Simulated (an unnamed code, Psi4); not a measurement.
The Psi4 input:
```
memory 2 GB

molecule mol {
1 2
  N     2.244114   -0.288952    0.146351
  C     0.932114   -0.120019    0.060788
  C     0.325227    1.087390    0.524676
  C    -1.030799    1.250598    0.431162
  C    -1.828711    0.235465   -0.119260
  C    -1.249121   -0.957035   -0.579848
  C     0.104680   -1.142745   -0.496639
  H     2.683928   -1.140505   -0.179370
  H     2.839177    0.429350    0.539562
  H     0.950896    1.859974    0.945840
  H    -1.492489    2.161226    0.780538
  H    -2.897328    0.373060   -0.188951
  H    -1.877048   -1.727364   -1.000284
  H     0.563729   -2.054997   -0.847063
}

set basis sto-3g
set reference uhf
set freeze_core true
set mp2_type conv
set scf_type pk
set puream true
set d_convergence 1e-8

energy('ccsd(t)')
print_variables()
```

Write the same job for the unnamed code.

This is not unique; one that fits is 
Unnamed-code input:
```yaml
crystal:
  periodic: [false, false, false]
  atoms:
    - {symbol: N, position_ang: [2.24411395, -0.28895248, 0.14635090]}
    - {symbol: C, position_ang: [0.93211358, -0.12001910, 0.06078820]}
    - {symbol: C, position_ang: [0.32522718, 1.08739034, 0.52467579]}
    - {symbol: C, position_ang: [-1.03079922, 1.25059773, 0.43116173]}
    - {symbol: C, position_ang: [-1.82871119, 0.23546515, -0.11926022]}
    - {symbol: C, position_ang: [-1.24912091, -0.95703484, -0.57984774]}
    - {symbol: C, position_ang: [0.10468008, -1.14274527, -0.49663919]}
    - {symbol: H, position_ang: [2.68392774, -1.14050543, -0.17937025]}
    - {symbol: H, position_ang: [2.83917703, 0.42934956, 0.53956200]}
    - {symbol: H, position_ang: [0.95089633, 1.85997375, 0.94584035]}
    - {symbol: H, position_ang: [-1.49248941, 2.16122649, 0.78053840]}
    - {symbol: H, position_ang: [-2.89732765, 0.37306038, -0.18895052]}
    - {symbol: H, position_ang: [-1.87704784, -1.72736433, -1.00028428]}
    - {symbol: H, position_ang: [0.56372906, -2.05499716, -0.84706338]}
basis:
  gaussian:
    orbitals: STO-3G
total_charge: 1
magnetization: {spin_polarized: true, initial_magnetization: 1}
correlation: {method: ccsd_t, electrons: outside_noble_gas}
accuracy: high
```

Both were run: Psi4 gave -282.508420 Eh and the unnamed code -282.508420 Eh, 0.000 mEh apart.
